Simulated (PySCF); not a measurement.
C3H6Cl, SMILES [C](Cl)(C)C (connectivity only; charge and spin as stated), charge +1, multiplicity 1. Atoms are numbered in the order given.

```xyz
10

C     -0.0154    -1.2826    -1.0552
C      0.0000     0.0000    -0.3507
C      0.0154     1.2826    -1.0552
Cl     0.0000     0.0000     1.3108
H      1.0555    -1.5187    -1.2575
H     -0.4938    -1.1912    -2.0430
H     -0.4253    -2.1078    -0.4579
H     -1.0555     1.5187    -1.2575
H      0.4253     2.1078    -0.4579
H      0.4938     1.1912    -2.0430
```
Charge +1, spin multiplicity 1.

The structure is a stationary point at B3LYP-D3(BJ)/def2-SVP. The spin state was assumed, not searched. The isomer is the one that the SMILES or the coordinates give; other isomers of the formula were not compared.

The numbers are results of r2SCAN/def2-TZVP (PySCF), not measurements.

ESP charges are fitted to the potential on shells at 1.4 to 2.0 van der Waals radii. Atomic charges (e):

| atom | meta-Löwdin | Löwdin | ESP fit | IAO | Mulliken |
|---|---|---|---|---|---|
| C1 | -0.36 | -0.22 | -0.42 | -0.45 | -0.32 |
| C2 | 0.28 | -0.36 | 0.31 | 0.25 | 0.19 |
| C3 | -0.36 | -0.22 | -0.42 | -0.45 | -0.32 |
| Cl4 | 0.25 | 0.73 | 0.24 | 0.28 | 0.21 |
| H5 | 0.22 | 0.20 | 0.24 | 0.25 | 0.22 |
| H6 | 0.19 | 0.17 | 0.22 | 0.22 | 0.20 |
| H7 | 0.19 | 0.16 | 0.19 | 0.22 | 0.20 |
| H8 | 0.22 | 0.20 | 0.24 | 0.25 | 0.22 |
| H9 | 0.19 | 0.16 | 0.19 | 0.22 | 0.20 |
| H10 | 0.19 | 0.17 | 0.22 | 0.22 | 0.20 |

Computed Mayer and Wiberg (Löwdin basis) orders of the bonds:
```tsv
bond	Mayer	Wiberg
C1–C2	1.07	1.42
C2–C3	1.07	1.42
C2–Cl4	1.51	2.04
C1–H5	0.85	0.79
C1–H6	0.93	0.85
C1–H7	0.94	0.87
C3–H8	0.85	0.79
C3–H9	0.94	0.87
C3–H10	0.93	0.85
```
